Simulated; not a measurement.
Reaction (isomerisation): `BCCOC` → `BC(C)(C)O`

Calculated with an electronic-structure code (gas phase, PBE0-D4/def2-TZVP geometries, no zero-point term in ΔE). CBS: MP2 limit from def2 TZ/QZ plus the TZ coupled-cluster correction, frozen cores. Functionals use def2-TZVPP. One conformer a species, not always the lowest. Close contacts that the SMILES don't draw, and that count in the energies: O···B 1.66 Å in `BC(C)(C)O`.

```json
{"level": "CAM-B3LYP", "ΔE (kJ/mol)": "-51.4"}
{"level": "MP2/def2-TZVPP", "ΔE (kJ/mol)": "-73.0"}
```

(1) What does CCSD(T)/CBS give? (Best estimate.)

Largest T1 diagnostic among the species: 0.011.

Answers

(1) The calculation gave: -64.8 kJ/mol. The listed levels differ from it by 13.4, -8.2 kJ/mol.

From r2SCAN to r2SCAN0 (25 % exact exchange), in def2-TZVPP and without D4, ΔE moves by +4.3 kJ/mol. Leaving LDA and LC-ωPBE aside and taking each functional with its dispersion term where it has one, the values, not all of them listed here, spread over 26.4 kJ/mol, from PBE-D4 to BHLYP-D4. LDA lies −19.2 kJ/mol from PBE without D4.

CCSD(T)/CBS has its own doubt, a few kJ/mol and more with outer-core shells, so smaller differences from it don't rank the levels.

Wall-clock times of runs on species here (14 atoms): LC-wPBE/def2-TZVPP single point (2 runs), 1.1 to 2.3 s each; PBE0-D4/def2-TZVP vibrational analysis (2 runs), 76 s to 2.5 min each. They ran on 4 threads of AMD EPYC 9R45 or Intel Xeon at 2.6 GHz. The hosts were shared, and the program was a development build.
